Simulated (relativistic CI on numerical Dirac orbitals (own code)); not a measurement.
Electric-dipole lines of Ds³⁸⁺

Calculated at this level of theory: Dirac-Coulomb-Breit CI, orbitals from a KLI potential per configuration, QED by a radiative potential, unscaled Slater integrals (own radial code, finite nucleus).

Configuration list (outside the closed core [Kr] 4d10 4f14): 5s²5p⁶5d⁴, 5s²5p⁶5d³5f, 5s²5p⁵5d⁵, 5s²5p⁶5d³5g, 5s²5p⁶5d³6s, 5s²5p⁵5d⁴5f, 5s5p⁶5d⁵, 5s²5p⁶5d²5f6s, 5s²5p⁶5d³6p, 5s²5p⁵5d⁴5g, 5s5p⁶5d⁴5f, 5s²5p⁶5d²5f5g, 5s²5p⁶5d²6s6p, 5s²5p⁶5d³6d, 5s²5p⁶5d³7s, 5s²5p⁶5d²6s², 5s²5p⁶5d5f6s², 5s²5p⁶5d5g6s², 5s²5p⁵5d²5f6s², 5p⁶5d⁶, 5p⁵5d⁷, 5p⁵5d⁶5f. Double excitations out of closed p, d and f shells are left out; levels of such configurations are missing from the list, as are those of other unlisted configurations, and high levels can miss mixing partners. These lack a partner that the ground configuration has and come out too high: 5s²5p⁵5d⁴5g.

```tsv
λ vac (nm)	Lower	Upper	A (s⁻¹)	log gf	S velocity/length
4.6648	5s²5p⁶5d⁴ ³F4 [3]	5s²5p⁶5d³5f ³G°4 [210]	1.31e+12	0.58	0.83
4.6855	5s²5p⁶5d⁴ ⁵D2 [4]	5s²5p⁶5d³5f ³F°3 [209]	3.14e+12	0.86	0.84
4.7001	5s²5p⁶5d⁴ ³F4 [3]	5s²5p⁶5d³5f ³G°5 [203]	5.68e+12	1.32	0.86
4.7005	5s²5p⁶5d⁴ ³F3 [5]	5s²5p⁶5d³5f ³G°4 [210]	5.32e+12	1.20	0.84
4.7016	5s²5p⁶5d⁴ ³F3 [5]	5s²5p⁶5d³5f ³F°3 [209]	2.40e+12	0.75	0.82
4.7096	5s²5p⁶5d⁴ ³P0 [1]	5s²5p⁶5d³5f ³D°1 [84]	6.49e+12	0.81	0.82
4.7172	5s²5p⁶5d⁴ ⁵D2 [4]	5s²5p⁶5d³5f ³F°2 [204]	2.83e+12	0.67	0.82
4.7187	5s²5p⁶5d⁴ ⁵D2 [6]	5s²5p⁶5d³5f ⁵F°2 [303]	2.22e+12	0.57	0.83
4.7238	5s²5p⁶5d⁴ ³H5 [10]	5s²5p⁶5d³5f ³I°6 [313]	5.05e+12	1.34	0.88
4.7271	5s²5p⁶5d⁴ ³F4 [3]	5s²5p⁶5d³5f ³H°5 [200]	1.24e+12	0.66	0.86
4.7272	5s²5p⁶5d⁴ ¹I6 [11]	5s²5p⁶5d³5f ¹K°7 [317]	6.51e+12	1.51	0.90
4.7353	5s²5p⁶5d⁴ ³H4 [8]	5s²5p⁶5d³5f ⁵F°4 [304]	2.44e+12	0.87	0.83
4.7370	5s²5p⁶5d⁴ ³F3 [13]	5s²5p⁶5d³5f ³H°4 [320]	3.47e+12	1.02	0.86
4.7385	5s²5p⁶5d⁴ ⁵D1 [2]	5s²5p⁶5d³5f ³D°2 [185]	2.06e+12	0.54	0.83
4.7447	5s²5p⁶5d⁴ ¹I6 [11]	5s²5p⁶5d³5f ³I°6 [313]	1.74e+12	0.88	0.83
4.7475	5s²5p⁶5d⁴ ⁵D2 [6]	5s²5p⁶5d³5f ³P°1 [297]	3.81e+12	0.59	0.83
4.7480	5s²5p⁶5d⁴ ⁵D1 [2]	5s²5p⁶5d³5f ⁵P°1 [184]	4.42e+12	0.65	0.81
4.7485	5s²5p⁶5d⁴ ³H4 [8]	5s²5p⁶5d³5f ⁵F°5 [302]	1.98e+12	0.87	0.86
4.7495	5s²5p⁶5d⁴ ³F2 [15]	5s²5p⁶5d³5f ³F°3 [323]	2.41e+12	0.76	0.85
4.7669	5s²5p⁶5d⁴ ³F4 [3]	5s²5p⁶5d³5f ³F°4 [194]	2.30e+12	0.85	0.80
4.7681	5s²5p⁶5d⁴ ³G4 [14]	5s²5p⁶5d³5f ³H°5 [316]	4.07e+12	1.18	0.84
4.7714	5s²5p⁶5d⁴ ³F4 [3]	5s²5p⁶5d³5f ³G°4 [193]	2.60e+12	0.90	0.81
4.7812	5s²5p⁶5d⁴ ³H5 [10]	5s²5p⁶5d³5f ⁵F°5 [302]	2.24e+12	0.93	0.82
4.8003	5s²5p⁶5d⁴ ¹D2 [18]	5s²5p⁶5d³5f ¹F°3 [351]	2.82e+12	0.83	0.82
4.8329	5s²5p⁶5d⁴ ³F4 [17]	5s²5p⁶5d³5f ³G°5 [330]	1.69e+12	0.81	0.85
4.8511	5s²5p⁶5d⁴ ⁵D4 [20]	5s²5p⁶5d³5f ³G°5 [374]	2.19e+12	0.93	0.87
4.8553	5s²5p⁶5d⁴ ⁵D4 [20]	5s²5p⁶5d³5f ³G°4 [372]	2.77e+12	0.95	0.83
4.8561	5s²5p⁶5d⁴ ³H6 [24]	5s²5p⁶5d³5f ³I°7 [378]	5.27e+12	1.45	0.90
4.8570	5s²5p⁶5d⁴ ³F2 [25]	5s²5p⁶5d³5f ³G°3 [383]	3.39e+12	0.92	0.84
4.8622	5s²5p⁶5d⁴ ³G5 [23]	5s²5p⁶5d³5f ³H°6 [376]	3.54e+12	1.21	0.89
4.8776	5s²5p⁶5d⁴ ³F3 [29]	5s²5p⁶5d³5f ³G°4 [388]	3.72e+12	1.08	0.85
4.8790	5s²5p⁶5d⁴ ¹G4 [30]	5s²5p⁶5d³5f ¹H°5 [389]	4.98e+12	1.29	0.86
4.8806	5s²5p⁶5d⁴ ³D3 [26]	5s²5p⁶5d³5f ¹G°4 [382]	4.00e+12	1.11	0.85
4.9014	5s²5p⁶5d⁴ ³G5 [23]	5s²5p⁶5d³5f ³G°5 [374]	2.65e+12	1.02	0.82
4.9144	5s²5p⁶5d⁴ ³F4 [17]	5s²5p⁶5d³5f ³D°3 [309]	2.46e+12	0.79	0.80
4.9295	5s²5p⁶5d⁴ ³F4 [17]	5s²5p⁶5d³5f ³F°4 [306]	1.87e+12	0.79	0.80
4.9611	5s²5p⁶5d⁴ ³H4 [8]	5s²5p⁶5d³5f ³G°5 [265]	1.04e+12	0.62	0.87
4.9717	5s²5p⁶5d⁴ ⁵D2 [6]	5s²5p⁶5d³5f ³D°3 [259]	1.47e+12	0.58	0.84
4.9872	5s²5p⁶5d⁴ ⁵D3 [9]	5s²5p⁶5d³5f ³G°4 [264]	1.51e+12	0.70	0.85
4.9896	5s²5p⁶5d⁴ ¹I6 [11]	5s²5p⁶5d³5f ³H°6 [275]	2.31e+12	1.05	0.81
4.9963	5s²5p⁶5d⁴ ³H4 [8]	5s²5p⁶5d³5f ³D°3 [259]	1.41e+12	0.57	0.81
5.0097	5s²5p⁶5d⁴ ³G4 [14]	5s²5p⁶5d³5f ¹G°4 [280]	1.53e+12	0.71	0.81
5.3788	5s²5p⁶5d⁴ ³F4 [32]	5s²5p⁶5d³5f ³F°4 [394]	3.04e+12	1.07	0.80
5.4409	5s²5p⁶5d⁴ ³H6 [24]	5s²5p⁶5d³5f ³H°6 [321]	1.82e+12	1.02	0.82
5.5613	5s²5p⁶5d⁴ ¹I6 [11]	5s²5p⁶5d³5f ³G°5 [187]	9.68e+11	0.69	0.88
```

Terms are leading LS components. Brackets give the number of a level in order of energy, since labels repeat. The list gives strong lines, with weight on those to low levels, among the lowest 400 of 10155 levels, so that lines to higher ones, which can be the strongest, are missing. Levels whose partners in the same complex of configurations lie outside the list can be far off, and so can their lines. Rates are taken at the computed energies, electric ones in the length gauge. A velocity-to-length ratio far from 1 marks an uncertain rate.

At this charge energies of transitions that change n are usually good to better than 1 %, and those within a shell (Δn = 0) to a few per cent. Terms inside the open d or f shell come out 10 to 20 % too wide with unscaled integrals.

LS names give the leading component of a level, which can be under half, so a name can repeat, a term be missing and a line seem to break the LS rules.

Cost: the calculation behind this took 11 s of wall time on one thread of Intel Xeon 6975P-C (Granite Rapids). The host was shared with other jobs.
